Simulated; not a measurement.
Results of a calculation; reference values are marked as such.
The zirconium ion Zr4+, configuration [Ar] 3d10 4s1.75 4p6 5s0.25 (fractional occupations, a model configuration). Code: a radial shooting solver on a logarithmic mesh with Libxc functionals. Model: scalar-relativistic Kohn-Sham, BLYP, spin-polarised, spherical densities, point nucleus; open shells are filled with parallel spins first (spin-orbit coupling, left out, can overturn this in heavy ions).

Local quantities along the radius. ELF = 1/(1 + alpha^2) is the electron localisation function; alpha = (tau - tau_W)/tau_unif compares the Pauli kinetic energy density with that of the uniform gas (summed over spins). tau is taken from the large components.

```
   r/bohr * ELF (the largest magnitude, 0.999, reaches the edge; | marks zero)
 0.002911 |                                                      *
 0.003336 |                                                      *
 0.003852 |                                                      *
 0.004413 |                                                      *
 0.005097 |                                                      *
 0.005839 |                                                      *
 0.006744 |                                                      *
 0.007726 |                                                      *
 0.008923 |                                                      *
  0.01022 |                                                      *
  0.01181 |                                                      *
  0.01353 |                                                      *
  0.01562 |                                                      *
   0.0179 |                                                     *
  0.02067 |                                                     *
  0.02368 |                                                    *
  0.02713 |                                                 *
  0.03133 |                                            *
   0.0359 |                                     *
  0.04146 |                           *
   0.0475 |                   *
  0.05485 |                *
  0.06284 |                 *
  0.07258 |                      *
  0.08315 |                              *
  0.09603 |                                     *
     0.11 |                                         *
   0.1271 |                                          *
   0.1456 |                                      *
   0.1681 |                              *
   0.1926 |                   *
   0.2224 |              *
   0.2548 |                 *
   0.2943 |                          *
   0.3372 |                                    *
   0.3894 |                                         *
   0.4461 |                                          *
   0.5111 |                                       *
   0.5903 |                              *
   0.6763 |                 *
    0.781 |          *
   0.8948 |              *
    1.033 |                             *
    1.184 |                                         *
    1.367 |                                             *
    1.567 |                                           *
    1.809 |                                  *
    2.073 |                   *
    2.394 |      *
    2.743 |   *
    3.167 |    *
    3.629 |         *
    4.191 |                     *
    4.801 |                                 *
    5.545 |                                          *
    6.353 |                                              *
```

On this mesh the ELF has minima near r = 0.055, 0.22, 0.78, 2.7 bohr, which separate the shells, and maxima near 0.13 (0.77), 0.45 (0.78), 1.4 (0.83).

Run time: the calculation behind this took 0.29 s on one thread (processor not recorded).
